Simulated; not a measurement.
All-electron atom: Bk III in [Rn] 5f9 (the NIST ground configuration). Calculated with a radial shooting solver on a logarithmic mesh with Libxc functionals: Dirac Kohn-Sham, PBE, spin-unpolarised, spherical densities, finite nucleus; open shells fill j = l - 1/2 first; Fermi nuclear charge, rms radius 5.82 fm (estimated from 0.836 A^(1/3) + 0.57 fm).

Radial electron density D(r) = 4 pi r^2 rho(r):

r (bohr),D(r) (e/bohr)
0.001253,40.35
0.001447,47.70
0.001685,56.54
0.001946,65.94
0.002247,76.29
0.002616,88.08
0.003021,99.84
0.003517,112.5
0.004062,124.1
0.004729,135.4
0.005461,144.5
0.006358,151.4
0.007342,154.9
0.00848,155.1
0.009872,151.9
0.0114,146.6
0.01327,140.3
0.01533,136.0
0.01784,135.6
0.02061,141.0
0.02399,152.8
0.02771,167.6
0.032,181.5
0.03725,189.8
0.04302,187.8
0.05008,176.3
0.05784,162.5
0.06733,154.5
0.07776,159.4
0.09053,174.5
0.1046,186.2
0.1207,182.5
0.1406,159.7
0.1623,133.0
0.189,119.2
0.2183,125.2
0.2541,137.1
0.2934,133.8
0.3416,109.1
0.3945,78.48
0.4556,56.68
0.5304,48.08
0.6126,46.30
0.7131,42.26
0.8236,34.83
0.9588,26.41
1.107,20.23
1.289,15.53
1.489,11.81
1.719,8.315
2.002,5.088
2.312,2.792
2.691,1.273
3.108,0.5216
3.618,0.1729
4.178,0.05153
4.864,0.01197
5.618,0.002509

D(r) has 4 maxima, at r = 0.00795, 0.0391, 0.110, 0.267 bohr, and minima at 0.0167, 0.0684, 0.192 bohr, inside which lie 2.10, 10.81, 30.20 electrons.

Time and hardware: the run behind this took 0.17 s (wall time) on one thread (processor not recorded).
